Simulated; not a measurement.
Exchange energies: the exact (Fock) value of the Kohn-Sham orbitals and density-functional approximations, as 100 (|E| - |E exact|)/|E exact|, negative where the magnitude is too small. Species: Yb2+ [Xe] 4f14; Po56+ [Ar] 3d10; Lu+ [Xe] 4f14 6s2; Zn+ [Ar] 3d10 4s1; Cu+ [Ar] 3d10. Method: non-relativistic Kohn-Sham, exchange-only B88, spin-polarised, spherical densities, point nucleus; computed with a radial shooting solver on a logarithmic mesh with Libxc functionals. Every spin shell is full or empty, so the densities are truly spherical. Functionals are evaluated on that one density, not self-consistently.

functional	Yb2+	Po56+	Lu+	Zn+	Cu+
exact (hartree)	-275.542	-254.214	-282.217	-69.2795	-65.4151
LDA	-3.80	-5.36	-3.81	-5.67	-5.69
PW91	+0.31	-0.34	+0.28	+0.35	+0.43
AM05	-3.58	-4.86	-3.59	-5.13	-5.14
SOGGA	-1.65	-2.63	-1.67	-2.39	-2.36
B86b	+0.28	-0.31	+0.25	+0.42	+0.51
G96	+0.72	+0.14	+0.69	+0.63	+0.70
TPSS	-0.13	-0.58	-0.17	+0.31	+0.40
revTPSS	-0.66	-1.18	-0.69	-0.43	-0.34
TASK	-1.77	-1.85	-1.80	-2.42	-2.44

Run times: 5 timed runs behind this took 0.12 to 0.28 s of wall time each (median 0.16 s), on one thread of Arm Neoverse V2. The hosts were shared with other jobs, which can slow a run.
